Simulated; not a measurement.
Stepwise reaction of `COB(S)S` with hydrogen fluoride, as a gas-phase model of exchange steps in deposition or etching. ΔE in kJ/mol.

Computed with an electronic-structure code on PBE0-D4/def2-TZVP structures; ΔE is electronic, products minus reactants. CCSD(T)/CBS adds triple-zeta CCSD(T) − MP2 to the extrapolated MP2 energy (def2 sets, frozen cores). This one scheme is used for every species. Functionals use def2-TZVPP. B3LYP here is the variant with VWN-RPA as its local correlation; programs differ in this. Each species was taken in one conformer, which may not be the lowest.

```csv
step,reaction,PBE-D4,B3LYP-D4,ωB97M-V,CCSD(T)/CBS
1,`COB(S)S` + H–F → `COB(F)S` + H₂S,-63.7,-77.0,-77.7,-67.2
```

(1) Give the row of step 2, `COB(F)S` + H–F → `COB(F)F` + H₂S. (Best estimate.)

(2) By hand: ΔE of the 2 steps together at CCSD(T)/CBS.

## Answers

(1) The program gave:
| step | reaction | PBE-D4 | B3LYP-D4 | ωB97M-V | CCSD(T)/CBS |
| --- | --- | --- | --- | --- | --- |
| 2 | `COB(F)S` + H–F → `COB(F)F` + H₂S | -70.7 | -83.6 | -83.5 | -77.0 |

(2) (-67.2) + (-77.0) = -144.2 kJ/mol, or -72.1 kJ/mol a step.

In ΔE each step is lower than the one before. All are downhill at CCSD(T)/CBS. PBE-D4 differs from CCSD(T)/CBS by 3.5 to 6.3 kJ/mol a step. Only this route is followed, and other bonds may react first. Isolated molecules leave out the surface, adducts and barriers. Largest T1 diagnostic: 0.013.

Wall times of runs on species here (2 to 10 atoms): PBE-D4/def2-TZVPP single point (5 runs), 0.2 to 2.5 s each; B97M-V/def2-TZVPP single point (4 runs), 0.45 to 10 s each; wB97M-V/def2-TZVPP single point (5 runs), 0.55 to 11 s each; PBE0-D4/def2-TZVP vibrational analysis (4 runs), 1.2 s to 1.9 min each. They ran on 2 to 4 threads of AMD EPYC 7R13 or Intel Xeon Platinum 8488C (where recorded). Some hosts were shared, and the program was a development build.
